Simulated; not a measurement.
(MeBe-mu-H)2 (C₂H₈Be₂), 12 atoms. Hardware: 2 threads of Arm Neoverse V1 on a shared host.

Correlated methods freeze 2 core orbitals.

Q: How many basis functions does each of these runs have, and roughly what does it cost? PBE0-D4/def2-SVP, charge 0 singlet, energy with a search over starts; HSE06-D4/def2-TZVP, charge 0 singlet, energy, from earlier orbitals; PBE0-D4/def2-TZVP, charge 0 triplet at the geometry of the charge 0 singlet, energy; r2SCANh-D4/def2-TZVP, charge 0 singlet, energy, from earlier orbitals; PBE-D4/def2-TZVP, charge 1 doublet at the geometry of the charge 0 singlet, energy, from earlier orbitals; HF/def2-TZVP, charge 0 singlet, energy, from earlier orbitals; PBE-D4/def2-TZVP, charge 0 triplet at the geometry of the charge 0 singlet, energy, from earlier orbitals; MP2/def2-TZVP, charge 0 singlet, energy, from earlier orbitals; RPA@PBE/def2-TZVP, charge 0 singlet, energy, from earlier orbitals; r2SCAN-D4/def2-TZVP, charge 0 singlet, energy, from earlier orbitals; PBE-D4/def2-TZVP, charge 0 singlet, relaxation, 4 steps; r2SCAN-D4/def2-TZVP, charge 1 doublet at the geometry of the charge 0 singlet, energy, from earlier orbitals.

A: Other jobs shared the machine, so times can vary by a factor of up to 3. A dash marks memory too small to be measured apart from the calling script's.

```
                                                                                                         run  functions  fitting or Cholesky vectors  wall time  peak host memory (GiB)
                                               HF/def2-TZVP, charge 0 singlet, energy, from earlier orbitals        148                         1138      0.6 s                       –
                                              MP2/def2-TZVP, charge 0 singlet, energy, from earlier orbitals        148                         1102      1.1 s                       –
                                        PBE0-D4/def2-SVP, charge 0 singlet, energy with a search over starts         86                         1048      1.5 s                       –
                                         HSE06-D4/def2-TZVP, charge 0 singlet, energy, from earlier orbitals        148                          994      1.8 s                       –
   PBE-D4/def2-TZVP, charge 1 doublet at the geometry of the charge 0 singlet, energy, from earlier orbitals        148                          994      2.8 s                       –
                                        r2SCAN-D4/def2-TZVP, charge 0 singlet, energy, from earlier orbitals        148                          994      3.1 s                       –
                                          RPA@PBE/def2-TZVP, charge 0 singlet, energy, from earlier orbitals        148                         1102      3.2 s                       –
                                       r2SCANh-D4/def2-TZVP, charge 0 singlet, energy, from earlier orbitals        148                          994      3.4 s                       –
   PBE-D4/def2-TZVP, charge 0 triplet at the geometry of the charge 0 singlet, energy, from earlier orbitals        148                          994      3.5 s                       –
r2SCAN-D4/def2-TZVP, charge 1 doublet at the geometry of the charge 0 singlet, energy, from earlier orbitals        148                          994        6 s                       –
                                                     PBE-D4/def2-TZVP, charge 0 singlet, relaxation, 4 steps        148                          994        6 s                       –
                         PBE0-D4/def2-TZVP, charge 0 triplet at the geometry of the charge 0 singlet, energy        148                          994        9 s                       –
```
